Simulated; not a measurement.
Consider the cleavage of the Si–Ge bond: `CO[SiH](F)[GeH3]` + `N=C=O` → `CO[SiH](F)N=C=O` + GeH₄.

Calculated with an electronic-structure code (gas phase, PBE0-D4/def2-TZVP geometries, no zero-point term in ΔE). CCSD(T)/CBS is the MP2 limit (def2-TZVPP, def2-QZVPP) plus CCSD(T) − MP2 in def2-TZVPP, frozen cores. This one scheme is used for every species. Functionals use def2-TZVPP. B3LYP here is the variant with VWN-RPA as its local correlation; programs differ in this. HSE06 is defined as in plane-wave codes. For Ge outer-core shells are correlated without core-valence functions, which leaves a few kJ/mol of doubt a bond. Scalar relativity is left out up to krypton. One conformer a species, not always the lowest.

`CO[SiH](F)[GeH3]`:

Z-matrix (Å, degrees):
```
C
O 1 1.414
H 1 1.096 2 111.5
H 1 1.091 2 108.3 3 119.5
H 1 1.093 2 110.6 3 -121.2
Si 2 1.628 1 124.9 3 38.8
Ge 6 2.373 2 107.0 1 -171.8
F 6 1.604 2 110.4 1 69.2
H 6 1.489 2 109.7 1 -46.1
H 7 1.537 6 110.3 2 -177.5
H 7 1.536 6 110.6 2 -57.1
H 7 1.537 6 109.9 2 63.1
```

`N=C=O`:

```xyz
4

N     0.702    0.301   -0.050
C    -0.330   -0.232    0.281
O    -1.262   -0.764    0.725
H     0.890    0.694   -0.955
```

`CO[SiH](F)N=C=O`:

Cartesian coordinates in Å:
```
C -1.393 -1.273 0.037
O -1.186 -0.014 0.648
Si 0.212 0.762 0.827
F 1.156 0.007 1.859
N 1.052 0.800 -0.651
C 1.903 1.083 -1.442
O 2.706 1.336 -2.242
H -0.903 -1.323 -0.941
H -2.466 -1.408 -0.099
H -1.011 -2.078 0.670
H -0.070 2.108 1.335
```

GeH₄:

Z-matrix (Å, degrees):
```
Ge
H 1 1.534
H 1 1.534 2 109.5
H 1 1.534 2 109.5 3 -120.0
H 1 1.534 2 109.5 3 120.0
```

```tsv
level	ΔE (kcal/mol)	difference from CCSD(T)/CBS
LDA (SPW92)	-22.2	3.1
PBE-D4	-20.6	4.7
revPBE-D4	-21.1	4.2
BLYP-D4	-23.3	2.0
r2SCAN-D4	-24.8	0.5
B97M-V	-26.6	-1.3
PBE0-D4	-23.1	2.2
B3LYP-D4	-25.2	0.1
r2SCANh-D4	-25.3	0.0
r2SCAN0-D4	-26.1	-0.8
HSE06-D4	-23.1	2.2
BHLYP-D4	-27.9	-2.6
CAM-B3LYP-D4	-26.8	-1.5
ωB97X-V	-25.2	0.1
ωB97M-V	-25.7	-0.4
B2PLYP	-26.2	-0.9
PBE-QIDH	-25.9	-0.6
revPBE	-20.0	5.3
BLYP	-23.0	2.3
PBE0	-23.1	2.2
r2SCANh	-25.3	0.0
r2SCAN0	-26.1	-0.8
HSE06	-23.1	2.2
BHLYP	-28.3	-3.0
CAM-B3LYP	-26.8	-1.5
LC-ωPBE	-24.7	0.6
RPA@PBE/def2-TZVPP	-25.0	0.3
MP2/def2-SVP	-28.8	-3.5
CCSD(T)/def2-SVP	-27.2	-1.9
HF/def2-TZVPP	-32.0	-6.7
MP2/def2-TZVPP	-27.2	-1.9
SCS-MP2/def2-TZVPP	-27.7	-2.4
CCSD/def2-TZVPP	-26.6	-1.3
CCSD(T)/def2-TZVPP	-25.8	-0.5
HF/def2-QZVPP	-32.4	-7.1
MP2/def2-QZVPP	-27.0	-1.7
SCS-MP2/def2-QZVPP	-27.6	-2.3
HF/CBS(def2)	-32.4	-7.1
MP2/CBS(def2)	-26.7	-1.4
CCSD/CBS(def2)	-26.0	-0.7
CCSD(T)/CBS	-25.3	0
```

Q: What do rigid-rotor, harmonic-oscillator terms from PBE0-D4/def2-TZVP frequencies (298.15 K, 1 bar) make of the CCSD(T)/CBS value? (Estimate.)

A: the program gave: ΔZPE = -0.4 kcal/mol, ΔH = -25.8 kcal/mol, ΔS = -12 J/(mol·K), ΔG = -25.0 kcal/mol. Modes under 50 cm⁻¹ make the entropy rough.

Largest T1 diagnostic among the species: 0.018.

From BLYP to BHLYP (50 % exact exchange), in def2-TZVPP and without D4, ΔE moves by −5.3 kcal/mol. In def2-TZVPP, CCSD(T) changes the Hartree–Fock value by +6.2 kcal/mol (the triples alone add +0.8 kcal/mol) and MP2 changes it by +4.8 kcal/mol.

CCSD(T)/CBS has its own doubt, a few kJ/mol and more with outer-core shells, so smaller differences from it don't rank the levels.

Wall-clock times of runs on species here (4 to 12 atoms): BLYP-D4/def2-TZVPP single point (4 runs), 0.6 to 11 s each on 2 to 4 threads, plus one NVIDIA H100 GPU for one of the runs; CAM-B3LYP-D4/def2-TZVPP single point (4 runs), 0.9 to 5.5 s each on 2 to 4 threads, plus one NVIDIA H100 GPU for one of the runs; LC-wPBE/def2-TZVPP single point (2 runs), 3.6 to 5.5 s each on 2 to 4 threads, plus one NVIDIA H100 GPU for one of the runs; CCSD(T)/def2-SVP single point (4 runs), 0.55 to 15 s each on 2 to 4 threads, plus one NVIDIA H100 GPU for one of the runs; wB97M-V/def2-TZVPP single point (4 runs), 2.8 to 31 s each on 2 to 4 threads, plus one NVIDIA H100 GPU for one of the runs; PBE0-D4/def2-TZVP vibrational analysis (4 runs), 16 s to 4.3 min each on 2 to 4 threads, plus one NVIDIA H100 GPU for one of the runs. They ran on AMD EPYC 7R13 or Arm Neoverse V1 (where recorded). Some hosts and some GPUs were shared, and the program was a development build.
